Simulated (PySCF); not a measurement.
**Two-component Hartree-Fock for Ra⁶⁷⁺ (radium, charge +67)**

Start: [Ar] 3d3; 3d3/2 filled at m_j = -1/2, +1/2, +3/2. Calculated with PySCF 2.14 in an uncontracted even-tempered set (15 s from 23 bohr⁻², ratio 2.8; 13 p from 30 bohr⁻², ratio 2.8; 8 d from 30 bohr⁻², ratio 2.8; 3 f from 96 bohr⁻², ratio 3): generalised Hartree-Fock with the X2C-1e Hamiltonian and a Gaussian nucleus; one run each with spin-orbit coupling (SO) switched off, then screened by Boettger's factors.

```
spinor shell  electrons  ε, spin-free (eV)  ε, screened SO (eV)  weight of nominal j (screened SO)  rms radius, screened SO (bohr)
       1s1/2          2          -109748.1            -109680.9                              1.000                          0.0163
       2s1/2          2           -24433.5             -24408.1                              1.000                          0.0656
       2p1/2          2           -21432.5             -23716.0                              1.000                          0.0552
       3s1/2          2            -9359.1              -9351.0                              1.000                           0.162
       3p1/2          2            -8479.2              -9080.6                              1.000                           0.153
       3p3/2          4            -8479.2              -8247.5                              1.000                           0.169
       3d3/2          3            -7821.7              -7907.2                              1.000                           0.144
```

Task: Where does 2p3/2 lie, and what is the 2p spin-orbit splitting (screened SO)?

Result: At -20578.3 eV, 3137.6 eV above 2p1/2.

```
   quantity     spin-free   screened SO
E (hartree)  -20058.79742  -20128.54620
        M_J           3/2           3/2
       ⟨J²⟩         6.750         3.754
       ⟨L²⟩        12.000         7.523
       ⟨S²⟩         3.750         2.113
```

Each row is a mean over spinors that exchange with the open shell spreads, by up to 31.962 eV (3p1/2).

Breit and QED terms are absent; they matter most for the inner s and p1/2 levels.

Densities and radii are taken from the X2C orbitals without a picture-change correction, which distorts them close to the nucleus.

Without spin-orbit coupling the j labels of p, d and f shells carry no meaning; the spin-free column gives the mean over the occupied spinors of each nl shell, and its ⟨J²⟩ belongs to a mixture of degenerate components.

Cost: of two timed runs behind this, the shorter took 6.4 s of wall time and the longer 18 s, on one thread of Arm Neoverse N1. The hosts were shared, so the times are rough. Work shared with other runs, such as the integrals, isn't counted.
